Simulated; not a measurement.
Values are calculated unless marked as measured or tabulated.
Ar VIII, configuration [He] 2s1.5 2p6 3s1 3p0.5 (fractional occupations, a model configuration).

Code: a radial shooting solver on a logarithmic mesh with Libxc functionals. Model: scalar-relativistic Kohn-Sham, TASK exchange with Perdew-Wang LDA correlation, spin-unpolarised, spherical densities, finite nucleus; meta-GGA in the generalised Kohn-Sham scheme; Fermi nuclear charge, rms radius 3.4274 fm.

Energy parts (hartree):
| part | energy |
|---|---|
| total | -507.12769 |
| kinetic | 509.71708 |
| electron-nucleus | -1147.71120 |
| Hartree | 157.02301 |
| exchange-correlation | -26.15659 |

Orbitals (lengths in bohr, moments of r in powers of bohr; r(max) is where P^2 peaks; r(90%) holds 90 % of the orbital's charge):
| orbital | occ. | eigenvalue (hartree) | r(90%) | r(max) | <r> | <r^4> |
|---|---|---|---|---|---|---|
| 1s | 2 | -121.4233 | 0.153 | 0.05606 | 0.08586 | 0.0002550 |
| 2s | 1.5 | -16.72748 | 0.631 | 0.3357 | 0.4060 | 0.06715 |
| 2p | 6 | -14.25375 | 0.602 | 0.2771 | 0.3660 | 0.05654 |
| 3s | 1 | -5.05451 | 1.68 | 1.059 | 1.157 | 3.389 |
| 3p | 0.5 | -4.35977 | 1.75 | 1.074 | 1.182 | 3.908 |

The highest occupied level is 3p at -118.64 eV. Summed over all electrons, <r^2> = 3.620 bohr^2, which gives a Langevin (diamagnetic) susceptibility term of -2.87 x 10^-6 cm^3/mol.

The run behind this needed 0.12 s on one thread (processor not recorded).
